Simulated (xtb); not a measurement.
xtb input (GFN1-xTB):

```bash
xtb mol.xyz --gfn 1 --sp --chrg 0 --uhf 1
```
mol.xyz:
```
7

B     -0.75292693    -0.03938241    -0.04068470
N      0.69916731    -0.00104991    -0.01098677
H     -1.23341142    -0.71105686    -0.90474779
H     -1.20904296     1.12392383     0.06209953
H     -1.19454407    -0.24121976     1.11522353
H      1.22013636     0.53055227     0.67094606
H      1.28732554    -0.49793807    -0.66319044
```

End of the output:

```
         :::::::::::::::::::::::::::::::::::::::::::::::::::::
         ::                     SUMMARY                     ::
         :::::::::::::::::::::::::::::::::::::::::::::::::::::
         :: total energy              -7.217217679031 Eh    ::
         :: gradient norm              0.027110675960 Eh/a0 ::
         :: HOMO-LUMO gap              6.648131628854 eV    ::
         ::.................................................::
         :: SCC energy                -7.296528563086 Eh    ::
         :: -> electrostatic           0.012979621650 Eh    ::
         :: repulsion energy           0.080400624858 Eh    ::
         :: dispersion energy         -0.001089740803 Eh    ::
         :: halogen bond corr.         0.000000000000 Eh    ::
         :: add. restraining           0.000000000000 Eh    ::
         :: total charge               0.000000000000 e     ::
         :::::::::::::::::::::::::::::::::::::::::::::::::::::

           -------------------------------------------------
          |                Property Printout                |
           -------------------------------------------------

    * Orbital Energies and Occupations

         #    Occupation            Energy/Eh            Energy/eV
      -------------------------------------------------------------
         1        2.0000           -0.7613878             -20.7184
         2        2.0000           -0.5731633             -15.5966
         3        2.0000           -0.5694903             -15.4966
         4        2.0000           -0.4866487             -13.2424
         5        2.0000           -0.4596862             -12.5087
         6        2.0000           -0.4340379             -11.8108
         7        1.0000           -0.3715027             -10.1091 (HOMO)
         8                         -0.1271883              -3.4610 (LUMO)
         9                         -0.0790689              -2.1516
        10                         -0.0651874              -1.7738
        11                         -0.0378534              -1.0300
        12                         -0.0252360              -0.6867
        13                          0.1382097               3.7609
        14                          0.2328698               6.3367
        15                          0.2827068               7.6928
        16                          0.3102163               8.4414
        17                          0.4613243              12.5533
        18                          0.5035464              13.7022
Note: The following floating-point exceptions are signalling: IEEE_DENORMAL
normal termination of xtb
      -------------------------------------------------------------
                  HL-Gap            0.2443143 Eh            6.6481 eV
             Fermi-level           -0.3260579 Eh           -8.8725 eV

  Mulliken/CM5 charges         n(s)   n(p)   n(d)
     1B     0.12781 -0.15613   0.836  2.037  0.000
     2N    -0.38948 -0.78983   1.464  3.925  0.000
     3H    -0.10999 -0.00180   1.110  0.000  0.000
     4H    -0.02208  0.07333   1.022  0.000  0.000
     5H    -0.02208  0.07333   1.022  0.000  0.000
     6H     0.20634  0.39899   0.794  0.000  0.000
     7H     0.20946  0.40212   0.791  0.000  0.000

Wiberg/Mayer (AO) data.
largest (>0.10) Wiberg bond orders for each atom

 ---------------------------------------------------------------------------
     #   Z sym  total        # sym  WBO       # sym  WBO       # sym  WBO
 ---------------------------------------------------------------------------
     1   5 B    3.590 --     2 N    1.121     3 H    0.966     4 H    0.740
                             5 H    0.740
     2   7 N    3.222 --     1 B    1.121     6 H    0.935     7 H    0.934
                             5 H    0.116     4 H    0.116
     3   1 H    0.989 --     1 B    0.966
     4   1 H    0.966 --     1 B    0.740     2 N    0.116     5 H    0.101
     5   1 H    0.966 --     1 B    0.740     2 N    0.116     4 H    0.101
     6   1 H    0.965 --     2 N    0.935
     7   1 H    0.964 --     2 N    0.934
 ---------------------------------------------------------------------------

Topologies differ in total number of bonds
Writing topology from bond orders to xtbtopo.mol

 dipole moment from electron density (au)
     X       Y       Z
   1.0372   0.1781   0.2165  total (Debye):    2.731

           -------------------------------------------------
          | TOTAL ENERGY               -7.217217679031 Eh   |
          | GRADIENT NORM               0.027110675960 Eh/α |
          | HOMO-LUMO GAP               6.648131628854 eV   |
           -------------------------------------------------

------------------------------------------------------------------------
------------------------------------------------------------------------
 total:
 SCF:
```
